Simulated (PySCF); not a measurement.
## Telling isomers of C₉H₁₁P apart by NMR

- GFN2-xTB geometry
- shieldings: GIAO PBE0/pcSseg-1
- run in PySCF
- no solvent, single conformer, no relativistic terms, fast rotation and ring inversion assumed for equivalent nuclei

δ = σ(ref) − σ, references computed at the same level: ¹H, ¹³C against TMS. Splittings of carbon signals by F and P are missing where no couplings were computed. Where no couplings were computed, multiplicities follow the n + 1 count of equivalent neighbours, and m marks all less simple cases (inequivalent or close neighbours, rings, F or P nearby). Shifts are as computed. Against solution values, carbons near 30 ppm lie about +3 ppm off and those near 130 ppm about +5 ppm. Of 1211 compounds with measured shifts, 218 miss one by over three times the rms of a fit or turn the order of signals round; such compounds aren't used in these exercises.

(1) Tabulate the signals of `c1ccc(C2CPC2)cc1`, `C/C=P/c1ccc(C)cc1`, `Cc1ccc(C2CC2)pc1`, `C=Cc1c[pH]c(C)c1C=C`, `C/C=P/c1ccccc1C` and their relative energies.

(2) What is the quickest way to tell c1ccc(C2CPC2)cc1 from C/C=P/c1ccc(C)cc1?

(3) What is the quickest way to tell Cc1ccc(C2CC2)pc1 from C/C=P/c1ccccc1C?

(4) What is the quickest way to tell c1ccc(C2CPC2)cc1 from C=Cc1c[pH]c(C)c1C=C?

Answers

(1) 
```json
{"SMILES": "c1ccc(C2CPC2)cc1", "carbon types": "1×C 6×CH 2×CH2", "δC": "153.6, 134.2, 132.4, 132.1, 52.6, 27.3", "δH": "7.65 (m, 2H), 7.63 (m, 2H), 7.54 (m, 1H), 4.14 (m, 1H), 4.01 (m, 1H), 2.19 (m, 2H), 2.18 (m, 2H)", "E rel. (kcal/mol)": "0.0"}
{"SMILES": "C/C=P/c1ccc(C)cc1", "carbon types": "2×C 5×CH 2×CH3", "δC": "207.4, 150.1, 144.1, 136.8, 134.1, 26.0, 24.0", "δH": "9.16 (m, 1H), 7.72 (m, 2H), 7.46 (m, 2H), 2.55 (m, 3H), 2.51 (s, 3H)", "E rel. (kcal/mol)": "1.1"}
{"SMILES": "Cc1ccc(C2CC2)pc1", "carbon types": "2×C 4×CH 2×CH2 1×CH3", "δC": "188.1, 164.2, 144.8, 138.0, 135.1, 26.7, 25.1, 22.9", "δH": "8.93 (m, 1H), 7.91 (m, 1H), 7.42 (m, 1H), 2.56 (s, 3H), 1.90 (m, 1H), 1.39 (m, 2H), 0.97 (m, 2H)", "E rel. (kcal/mol)": "8.2"}
{"SMILES": "C=Cc1c[pH]c(C)c1C=C", "carbon types": "3×C 3×CH 2×CH2 1×CH3", "δC": "161.1, 154.5, 151.9, 143.9, 138.5, 129.6, 126.3, 122.6, 17.2", "δH": "7.09 (m, 1H), 6.95 (m, 1H), 6.61 (m, 1H), 6.07 (m, 1H), 5.80 (m, 1H), 5.64 (m, 1H), 5.51 (m, 1H), 5.04 (m, 1H), 2.33 (m, 3H)", "E rel. (kcal/mol)": "36.6"}
{"SMILES": "C/C=P/c1ccccc1C", "carbon types": "2×C 5×CH 2×CH3", "δC": "206.9, 153.4, 145.5, 137.7, 135.0, 133.4, 131.8, 26.4, 24.7", "δH": "9.06 (m, 1H), 7.67 (m, 1H), 7.54 (m, 1H), 7.46 (m, 1H), 7.39 (m, 1H), 2.62 (s, 3H), 2.57 (m, 3H)", "E rel. (kcal/mol)": "2.3"}
```

Energies are electronic energies at PBE0/pcSseg-1 on these geometries, without zero-point or thermal terms, each for the one conformer computed, which needn't be the lowest.

(2) Count the carbon signals: 6 against 7. The first has an sp3 CH on an aromatic ring at 52.6 ppm, the second a carbon double-bonded to a heavier main-group atom (CH) at 207.4 ppm. Their most deshielded carbons lie at 153.6 and 207.4 ppm. In the proton spectra the most deshielded non-exchanging signals are 7.65 (m, 2H) and 9.16 (m, 1H).

(3) Count the carbon signals: 8 against 9. The first has a three-membered-ring carbon (CH) at 25.1 ppm, the second a carbon double-bonded to a heavier main-group atom (CH) at 206.9 ppm. Their most deshielded carbons lie at 188.1 and 206.9 ppm.

(4) Count the carbon signals: 6 against 9. The first has an sp3 CH on an aromatic ring at 52.6 ppm, the second a terminal =CH2 carbon at 126.3 ppm. Their most deshielded carbons lie at 153.6 and 161.1 ppm. In the proton spectra the most deshielded non-exchanging signals are 7.65 (m, 2H) and 7.09 (m, 1H).

Run times: 5 timed runs behind this (PBE0/pcSseg-1 NMR shielding; inputs of 21 atoms) took 43 s to 2.9 min of wall time each (median 2.8 min), on one thread of Arm Neoverse V2 or Intel Xeon 6975P-C (where recorded). Some hosts were shared with other jobs, which can slow a run.
